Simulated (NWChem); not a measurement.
|  | SMILES | formula | geometry optimised at |
|---|---|---|---|
| A | [SiH3][Se]Cl | SiH3SeCl | PBE0/def2-SVP |
| B | [ZnH][I] | ZnHI | PBE0/def2-SVP |
| C | [I][BeH] | BeHI | PBE0/def2-SVP |
| D | [MgH][I] | MgHI | PBE0/def2-SVP |

Rank by static isotropic polarisability, lowest first, as NWChem gives it at PBE/def2-SVPD; def2 core potentials past Kr.

C (54.0 bohr³), B (65.3 bohr³), D (69.9 bohr³), A (74.7 bohr³)
